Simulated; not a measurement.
Species: the nickel ion Ni13+. Configuration: [Ne] 3s1 3p4 (not the ground configuration).

Method: scalar-relativistic Kohn-Sham, LDA (Slater exchange, Perdew-Wang correlation), spin-polarised, spherical densities, finite nucleus; open shells are filled with parallel spins first; Fermi nuclear charge, rms radius 3.7757 fm; computed with a radial shooting solver on a logarithmic mesh with Libxc functionals.

Energy parts (eV):
total: -39192.470
kinetic: 39761.428
electron-nucleus: -87720.264
Hartree: 10082.502
exchange-correlation: -1316.136

Orbitals (lengths in bohr, moments of r in powers of bohr; <r^-3> diverges for s and p1/2):
| orbital | occ. | eigenvalue (eV) | <r^-3> | <r^2> |
|---|---|---|---|---|
| 1s up | 1 | -8605.467 | - | 0.003947 |
| 1s down | 1 | -8602.655 | - | 0.003947 |
| 2s up | 1 | -1383.046 | - | 0.07002 |
| 2s down | 1 | -1380.312 | - | 0.06983 |
| 2p up | 3 | -1249.415 | 630.5 | 0.05597 |
| 2p down | 3 | -1246.365 | 630.6 | 0.05583 |
| 3s up | 1 | -450.7106 | - | 0.4679 |
| 3s down | 0 | -441.2836 | - | 0.4724 |
| 3p up | 3 | -409.6752 | 123.0 | 0.4671 |
| 3p down | 1 | -400.3840 | 122.2 | 0.4723 |

The highest occupied level is 3p down at -400.38 eV. The configuration is held as typed, so some empty levels lie below it. Summed over all electrons, <r^2> = 2.825 bohr^2, which gives a Langevin (diamagnetic) susceptibility term of -2.24 x 10^-6 cm^3/mol. The spin density at the nucleus is 173.5 e/bohr^3 (1s -0.8, 2s -0.5, 3s 174.8). The electron density at the nucleus is 1.961e+04 e/bohr^3 (large components only). The density falls to 0.001 e/bohr^3 at r = 1.61 bohr. Spin moment in Bohr magnetons: 3.

Time and hardware: the run behind this took 0.08 s on one thread (processor not recorded).
